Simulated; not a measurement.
The structure below was handed to an optimiser as a first guess. [W(O)F4]+ (intended: bonds W1–O2, W1–F3, W1–F4, W1–F5, W1–F6), bond W1-F5 stretched by 0.5 A.

```xyz
6

W      0.0634    -0.0490     0.1694
O      1.1931    -0.6918     1.2219
F     -1.1719     0.6538    -0.9814
F     -0.0111     1.6764     0.8881
F      1.2700    -0.3672    -1.8461
F     -1.3435    -1.2221     0.5479
```
Charge +1, spin multiplicity 2.

Problem. Does this structure survive relaxation with PBE0/def2-TZVP with def2 ECPs, unrestricted as run, and what comes out?

Solution. After 11 energy evaluations the energy has fallen by 317.4 kJ/mol and the intended bonds are there. The end point (Cs): first-order saddle, 102i cm⁻¹. The lowest imaginary mode moves mainly O2, F5, F3. The symmetry of the start probably held the run here.
Displaced along the imaginary mode, the structure relaxes by a further 39.15 kJ/mol and now the bonds are those of the previous point (now against before: sorted bond angles differing by up to 39°). The end point (C2v): minimum.

Final geometry:
Bonds (Å): W1–O2 1.837, W1–F3 1.785, W1–F4 1.785, W1–F5 1.805, W1–F6 1.805; angles (°): O2–W1–F3 119.7, O2–W1–F4 119.7, O2–W1–F5 80.5, O2–W1–F6 80.4, F3–W1–F4 120.6, F3–W1–F5 94.7, F3–W1–F6 94.7, F4–W1–F5 94.7, F4–W1–F6 94.7, F5–W1–F6 160.9.

At the end point <S²> = 0.76. Spin–orbit coupling is left out, which matters for heavy atoms. The multiplicity was held at 2; other spin states were not compared, and one may lie lower. Bonds are judged by distance (1.2 times the sum of covalent radii, 1.32 for bridging hydrogen, 1.5 where pieces are held stiffly; atoms across a flat four-ring of two O, N, S or halogen bridges, and doubly bridged s-block atoms, are not joined).
